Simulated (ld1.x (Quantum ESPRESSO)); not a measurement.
## Scattering properties, RRKJ potential for nitrogen (N)

- Element: N
- Generator: ld1.x (Quantum ESPRESSO) 7.5
- Type: norm-conserving RRKJ (Kleinman–Bylander form)
- Functional: PBE
- Relativity: non-relativistic
- Frozen core: none
- Valence charge: 7
- Reference configuration: 1s2 2s1.75 2p3.25
- Partial waves: 1s (bound): rc 0.30 bohr; 2p (bound): rc 1.50 bohr
- Local potential: all-electron potential smoothed inside 0.35 bohr (lloc = -2)
- Core correction: none
- rho0: 0.005

Occupied shells without a wave of their own: 2s. They enter only through the test configuration that unscreens the potential.

The phase is arctan(r·u′/u) with u = r·R(r), unwrapped; energies in Ry, scanned from -30 to 5 Ry. A pole is an energy at which the radial function vanishes at the test radius. The pseudo phase is shifted by a multiple of π to meet the all-electron one at the reference energy, and phase errors are pseudo minus all-electron; the curves can meet again beyond the range given. Levels narrower than the energy grid can be missing from the lists of poles.

```json
{"channel": "s", "radius (bohr)": "1.65", "reference energy (Ry)": "-28.27", "poles, all-electron": "0.41", "poles, pseudo": "0.51", "unbroken range about the reference energy with phases within 0.05 rad": "below -2.2", "phase error 1 Ry above the reference energy (rad)": "+0.000"}
{"channel": "p", "radius (bohr)": "1.65", "reference energy (Ry)": "-0.53", "poles, all-electron": "1.01", "poles, pseudo": "1.03", "unbroken range about the reference energy with phases within 0.05 rad": "below 4.1", "phase error 1 Ry above the reference energy (rad)": "+0.002"}
```

A Bessel basis up to 400 Ry misses an occupied level by 10.40 Ry, so cutoffs and ghosts were not judged. The potential misses its own reference levels by up to 0.5 eV.

Phases in the p channel:

```
E (Ry)  all-electron  pseudo
-30.00         1.459   1.459
-28.40         1.456   1.456
-26.80         1.452   1.452
-25.20         1.448   1.448
-23.60         1.444   1.444
-22.00         1.440   1.440
-20.40         1.435   1.434
-18.80         1.429   1.429
-17.20         1.422   1.422
-15.60         1.414   1.414
-14.00         1.405   1.405
-12.40         1.394   1.394
-10.80         1.380   1.380
 -9.20         1.363   1.363
 -7.60         1.340   1.340
 -6.00         1.306   1.306
 -4.40         1.249   1.249
 -2.80         1.123   1.124
 -1.20         0.468   0.470
  0.40        -1.418  -1.416
  2.00        -1.713  -1.705
  3.60        -1.916  -1.887
```

The calculation behind this needed 2.7 s (wall time) on one thread (processor not recorded).
